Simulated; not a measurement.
Input (CCSD(T)/def2-SVPD):

Input:
```yaml
crystal:
  periodic: [false, false, false]
  atoms:
    - {symbol: Ge, position_ang: [0.00040522, -0.00202303, 0.78345312]}
    - {symbol: Cl, position_ang: [1.18921371, 1.36574987, -0.73446121]}
    - {symbol: Cl, position_ang: [-1.18997648, -1.36194181, -0.74027408]}
basis:
  gaussian:
    orbitals: def2-SVPD
total_charge: -1
magnetization: {spin_polarized: true, initial_magnetization: 1}
correlation: {method: ccsd_t, electrons: outside_noble_gas}
```

End of the output:

```
determinant -81467.54419021 eV, -2993.8770283056 hartree, with singles and doubles -81478.74817121 eV, -2994.2887670129 hartree
determinant -81467.43799742 eV, -2993.8731257924 hartree, with singles and doubles -81478.60456731 eV, -2994.2834896669 hartree
24 core orbitals not correlated
reference -81469.90992543 eV, -2993.9639674712 hartree; 10, 9 occupied and 58, 59 virtual orbitals, 856 factors
second order -10.01812814 eV of doubles, -0.00000000 eV of singles
coupled cluster: 0.38 GiB planned
cycle   1  -10.91735333 eV  change   -6.0e-4 eV  update   8.5e-4
cycle   2  -10.91747081 eV  change   -1.2e-4 eV  update   5.6e-4
cycle   3  -10.91755209 eV  change   -8.1e-5 eV  update   3.1e-4
cycle   4  -10.91753024 eV  change    2.2e-5 eV  update   7.5e-5
cycle   5  -10.91759249 eV  change   -6.2e-5 eV  update   2.7e-5
cycle   6  -10.91763201 eV  change   -4.0e-5 eV  update   8.2e-6
cycle   7  -10.91763361 eV  change   -1.6e-6 eV  update   3.4e-6
perturbative correction -0.34600516 eV, -0.0127154551 hartree
Total energy: -81481.17356420 eV, -2994.3778985613 hartree
```
